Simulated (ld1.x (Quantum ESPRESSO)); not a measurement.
**Plane-wave convergence, RRKJ potential for Tb**

terbium (Tb), norm-conserving RRKJ (Kleinman–Bylander form), made with ld1.x (Quantum ESPRESSO) 7.5 (PBEsol, scalar-relativistic). Core [Kr] 4d10 5s2, reference 4f9 5p6 5d1 6s1 6p0. Waves: 5p (bound): rc 2.25 bohr; 5d (bound): rc 2.35 bohr; 4f (bound): rc 1.10 bohr; 6s (bound): rc 2.80 bohr. Local part: the s channel. Core correction: a·sin(br)/r model core inside 1.04 bohr.

The pseudo-atom Hamiltonian at the reference potential is diagonalised in spherical Bessel functions j_l(qr) that vanish at 20 bohr, with q² up to the cutoff. All-electron valence levels (Ry): 5p -1.7662, 6p -0.0806, 5d -0.0692, 4f -0.1665, 6s -0.2554.

Question: How do the lowest levels (Ry) of each channel move with the cutoff, and are there ghosts?

Answer:

```tsv
cutoff (Ry)	p #1	p #2	p #3	d #1	d #2	f #1	s #1	s #2	Σ f·Δε (mRy)
8	-1.6577	-0.0663	0.0465	-0.0346	0.0524	0.0836	-0.2540	-0.0047	2938.5
25	-1.7659	-0.0671	0.0462	-0.0691	0.0448	0.0836	-0.2553	-0.0049	2253.6
50	-1.7662	-0.0671	0.0461	-0.0692	0.0448	0.0836	-0.2554	-0.0049	2251.3
100	-1.7663	-0.0671	0.0461	-0.0692	0.0448	0.0836	-0.2554	-0.0049	2251.1
180	-1.7663	-0.0671	0.0461	-0.0692	0.0448	-0.1643	-0.2554	-0.0049	20.5
400	-1.7663	-0.0671	0.0461	-0.0692	0.0448	-0.1666	-0.2554	-0.0049	0.0
```

Result: no extra level below or beside the all-electron valence levels (p, d, f, s tested); 10 mRy is reached at 230 Ry and 1 mRy at over 300 Ry.

No test is counted, since the test run did not reproduce the reference configuration.

Cost: the calculation behind this took 6.2 s of wall time on one thread (processor not recorded).
